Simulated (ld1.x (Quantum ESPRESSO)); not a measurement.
**Transferability test, PAW potential for Nd (Z = 60)**

```
Element                 : Nd
Generator               : ld1.x (Quantum ESPRESSO) 7.5
Type                    : PAW
Functional              : PBE
Relativity              : scalar-relativistic
Frozen core             : [Kr] 4d10
Valence charge          : 14
Reference configuration : 4f4 5s2 5p6 5d0 6s1 6p1
Partial waves           : 5s (bound): rcut 1.95, rcutus 2.30 bohr; 6s (bound): rcut 1.95, rcutus 2.30 bohr; 5p (bound): rcut 3.05, rcutus 3.35 bohr; 6p (bound): rcut 3.05, rcutus 3.35 bohr; 5d (bound, empty): rcut 2.85, rcutus 3.90 bohr; 5d channel at 4 Ry: rcut 2.85, rcutus 3.90 bohr; 4f (bound): rcut 0.90, rcutus 1.15 bohr; 4f channel at 0.75 Ry: rcut 0.90, rcutus 1.15 bohr
Local potential         : all-electron potential smoothed inside 0.90 bohr (lloc = -1)
Core correction         : a·sin(br)/r model core inside 0.60 bohr
Augmentation charge     : BESSEL, radius 0.70 bohr
```

Energies are relative to the spin-unpolarised reference configuration 4f4 5s2 5p6 5d0 6s1 6p1; without spin polarisation the order of configurations can differ from experiment. Not all tests gave a result: test run stopped at test 4 of 7 (negative rho).

Its overlap operator is not positive definite in a basis up to 400 Ry (lowest eigenvalue s -0.02, p -1.63), so the file is unfit for use: the generalised eigenproblem breaks down once the basis is large enough, and its test numbers describe a broken file.

```
  valence configuration  charge  ΔE all-electron (eV)  error AE − PS (meV)
4f4 5s2 5p6 5d0 6s2 6p0       0                -2.327                 -356
4f4 5s2 5p6 5d0 6s1 6p0      +1                 3.471                 -240
4f4 5s2 5p6 5d0 6s0 6p0      +2                14.258                  +59
```

Levels in the configuration 4f4 5s2 5p6 5d0 6s0 6p0:

```tsv
level	all-electron (eV)	pseudo (eV)
4f	-14.575	-14.914
5s	-53.430	-53.252
5p	-34.982	-35.017
```

These tests converged, but a pseudo level misses the all-electron one widely, so the file describes the atom poorly there or has found another state: 4f4 5s2 5p6 5d0 6s2 6p0: 4f by 1.4 eV (a node warning on the way).

Note: ghost state, extra bound levels that the all-electron valence spectrum of the same l lacks: d at -3.3 eV (s, p not tested). A true bound ghost makes a file unfit for plane-wave use.

Cost: the run behind this took 3.2 s (wall time) on one thread (processor not recorded).
